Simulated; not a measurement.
All-electron atom: Np54+ in [Kr] 4d3. Calculated with a radial shooting solver on a logarithmic mesh with Libxc functionals: Dirac Kohn-Sham, AM05, spin-unpolarised, spherical densities, point nucleus; open shells fill j = l - 1/2 first.

Normalised radial functions P(r) = r R(r) (large component), r in bohr:

```
   r/bohr * 4d3/2 (the largest magnitude, 2.03, reaches the edge; | marks zero)
0.0006843                             *
0.0008699                             *
 0.001097                             *
 0.001395                             *
 0.001773                             *
 0.002254                             *
 0.002842                             *
 0.003613                             *
 0.004593                             *
 0.005839                             *
 0.007423                             *
 0.009362                             *
   0.0119                             |*
  0.01513                             |*
  0.01923                             | *
  0.02426                             |   *
  0.03083                             |     *
   0.0392                             |        *
  0.04983                             |           *
  0.06335                             |               *
  0.07989                             |                 *
   0.1016                             |               *
   0.1291                             |        *
   0.1641                         *   |
    0.207           *                 |
   0.2631  *                          |
   0.3345   *                         |
   0.4252            *                |
   0.5406                      *      |
   0.6817                           * |
   0.8667                             *
```

4d3/2: eigenvalue -3223.8 eV, 1 radial node at r = 0.153 bohr, <r> = 0.297 bohr, 90 % of the charge inside 0.433 bohr.

The calculation behind this took 0.15 s (wall time) on one thread of Intel Xeon Platinum 8488C. The host was shared with other jobs, which can slow a run.
